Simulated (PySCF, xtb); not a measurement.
C5H6O, SMILES C=C[C@H]1C=CO1.

Coordinates come from a ωB97X-D3(BJ)/def2-SVP optimisation. The structure was generated by enumeration; whether it is a known compound was not checked. The values are those of a single conformer.

These are IEF-PCM-PBE0/def2-SVP (PySCF) values and carry that method's errors.

The values are the electrostatic part of the solvation free energy, E(continuum) − E(gas) at the gas-phase geometry, in a cavity of scaled van der Waals radii (PySCF's table); cavitation and dispersion terms are not included. In vacuum the orbital gap is 6.78 eV. The dipole moment in vacuum is 1.23 D.

| solvent | ε | ΔG(elec) (kcal/mol) | dipole (D) | gap (eV) |
|---|---|---|---|---|
| water | 78.36 | -3.9 | 1.68 | 6.82 |
| tetrahydrofuran | 7.43 | ? | ? | ? |
| toluene | 2.37 | -1.7 | 1.41 | 6.80 |

Question: Fill in the missing entries. (An estimate is asked for; the answer gives what the named calculation found.)

Answer: 
- tetrahydrofuran, ΔG(elec) (kcal/mol): -3.1
- tetrahydrofuran, dipole (D): 1.58
- tetrahydrofuran, gap (eV): 6.81

For comparison, GFN2-xTB/ALPB(water) (xtb, at the GFN2-xTB geometry, all terms of that model) gives -1.4 kcal/mol.
